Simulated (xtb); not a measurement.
Input for xtb:
```
$ xtb mol.xyz --gfn 0 --uhf 2 --etemp 10 --json

# file mol.xyz
8

C     -0.75270000     0.10480000    -0.01340000
C      0.75270000    -0.10480000     0.01340000
H     -1.21990000    -0.55900000    -0.73750000
H     -0.99280000     1.13000000    -0.28650000
H     -1.18600000    -0.09780000     0.96360000
H      0.99280000    -1.13000000     0.28650000
H      1.21990000     0.55900000     0.73750000
H      1.18600000     0.09780000    -0.96360000
```

### Question
What does this run give for the total energy (a free energy at this electronic temperature), partial charges in atom order?

### Answer

The total energy (a free energy at this electronic temperature) is -7.2535 Eh and the partial charges in atom order comes out as C1 -0.32, C2 -0.32, H3 0.11, H4 0.11, H5 0.11, H6 0.11, H7 0.11, H8 0.11. With `--uhf 2` this is an excited triplet state of ethane, whose ground state is a closed-shell singlet.
